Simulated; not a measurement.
```yaml
crystal:
  periodic: [false, false, false]
  atoms:
    - {symbol: Cu, position_ang: [-0.544787, 0.973736, -0.758974]}
    - {symbol: Cu, position_ang: [-0.768025, 0.277250, 1.673578]}
    - {symbol: Cu, position_ang: [0.139343, -1.274665, -0.426074]}
    - {symbol: Cu, position_ang: [1.624675, 0.358799, 0.829158]}
    - {symbol: Se, position_ang: [-2.145513, -0.683240, 0.132006]}
    - {symbol: Se, position_ang: [1.694286, 0.348121, -1.449684]}
basis:
  gaussian: {orbitals: def2-TZVPD}
total_charge: -1
magnetization: {spin_polarized: true, initial_magnetization: 1}
hamiltonian: {xc: pbe0, dispersion: d4}
scf: {omitted_lower_state_checks: [starts]}
output: {orbitals: {seedname: orbitals}}
```

```sh
$ dft run in.yaml --threads 4 --pin off --events-out ev --progress --plain --max-ram 4787MiB
```

(1) Does this run fit into the memory that it is given?

Results:

(1) No. It has 306 basis functions, and the program plans for 6 GiB where 5 GiB are given.

Time and hardware: the PBE0-D4/def2-TZVPD single point behind this (6 atoms in its input) lasted 1.4 s of wall time on 4 threads of AMD EPYC 9R45. The host was shared, and the program was a development build.
